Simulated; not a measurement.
Program: an electronic-structure code.

The input (input.yaml):

```yaml
crystal:
  periodic: [false, false, false]
  atoms:
    - { symbol: "N", position_ang: [0.496734, -1.809504, -0.522242] }
    - { symbol: Si, position_ang: [1.300081, -1.145728, 0.878496] }
    - { symbol: Si, position_ang: [0.111796, 0.852907, 1.193272] }
    - { symbol: Si, position_ang: [-0.269379, 1.824209, -0.916185] }
    - { symbol: B, position_ang: [-1.915833, 0.658565, -0.766072] }
    - { symbol: S, position_ang: [-2.016458, 0.193879, 0.97382] }
    - { symbol: H, position_ang: [-0.477661, -2.086066, -0.433279] }
    - { symbol: H, position_ang: [0.995649, -2.458067, -1.124787] }
    - { symbol: H, position_ang: [1.322423, -2.009532, 2.104762] }
    - { symbol: H, position_ang: [2.716773, -0.883208, 0.486418] }
    - { symbol: H, position_ang: [0.351146, 1.598269, 2.466227] }
    - { symbol: H, position_ang: [0.750694, 1.67069, -1.99518] }
    - { symbol: H, position_ang: [-0.611788, 3.275038, -0.783656] }
    - { symbol: H, position_ang: [-2.767078, 0.289349, -1.532694] }
basis:
  gaussian: { orbitals: def2-SVP }
hamiltonian:
  xc: b3lyp
  dispersion: d4
neb:
  order_check: false
  images: 5
  f_tol: 0.5
  max_iterations: 8
  initial_path: idpp
  final_atoms:
    - { symbol: "N", position: [0.64860182, -1.88295483, -0.54035434] }
    - { symbol: Si, position: [1.27428746, -1.17105633, 0.91648329] }
    - { symbol: Si, position: [0.14300717, 0.87303783, 1.22567263] }
    - { symbol: Si, position: [-0.3062782, 1.72667525, -0.92290215] }
    - { symbol: B, position: [-1.94625825, 0.57217358, -0.65494226] }
    - { symbol: S, position: [-2.00095149, 0.23767778, 1.11399844] }
    - { symbol: H, position: [1.02465758, -1.64777785, -1.45244802] }
    - { symbol: H, position: [-0.30302261, -2.22905852, -0.59903018] }
    - { symbol: H, position: [1.06252448, -2.09641662, 2.06837916] }
    - { symbol: H, position: [2.73494239, -0.9386754, 0.7130577] }
    - { symbol: H, position: [0.43189799, 1.69789508, 2.43922472] }
    - { symbol: H, position: [0.67763712, 1.50174713, -2.02668033] }
    - { symbol: H, position: [-0.64270688, 3.18297903, -0.87636034] }
    - { symbol: H, position: [-2.81123958, 0.1445549, -1.37519833] }
```

Launched with:

```bash
$ dft run input.yaml --threads 2 --pin off --max-ram 3072MiB --backend cpu --events-out ev --progress --plain --runs-dir out
```

Problem. What happens when this is run?

Solution. The input was rejected before any iteration.

```
Error: 14 input errors — fix all and re-run
  1. invalid value for `neb.final_atoms`: atom 0 takes position alone, and under basis.gaussian position_ang alone
  2. invalid value for `neb.final_atoms`: atom 1 takes position alone, and under basis.gaussian position_ang alone
  3. invalid value for `neb.final_atoms`: atom 2 takes position alone, and under basis.gaussian position_ang alone
  4. invalid value for `neb.final_atoms`: atom 3 takes position alone, and under basis.gaussian position_ang alone
  5. invalid value for `neb.final_atoms`: atom 4 takes position alone, and under basis.gaussian position_ang alone
  6. invalid value for `neb.final_atoms`: atom 5 takes position alone, and under basis.gaussian position_ang alone
  7. invalid value for `neb.final_atoms`: atom 6 takes position alone, and under basis.gaussian position_ang alone
[...]
 12. invalid value for `neb.final_atoms`: atom 11 takes position alone, and under basis.gaussian position_ang alone
 13. invalid value for `neb.final_atoms`: atom 12 takes position alone, and under basis.gaussian position_ang alone
 14. invalid value for `neb.final_atoms`: atom 13 takes position alone, and under basis.gaussian position_ang alone
```

The B3LYP-D4/def2-SVP path search behind this (14 atoms in its input) lasted 0.03 s of wall time on 2 threads of Arm Neoverse V1. The host was shared, so the time is rough. The program was a development build.
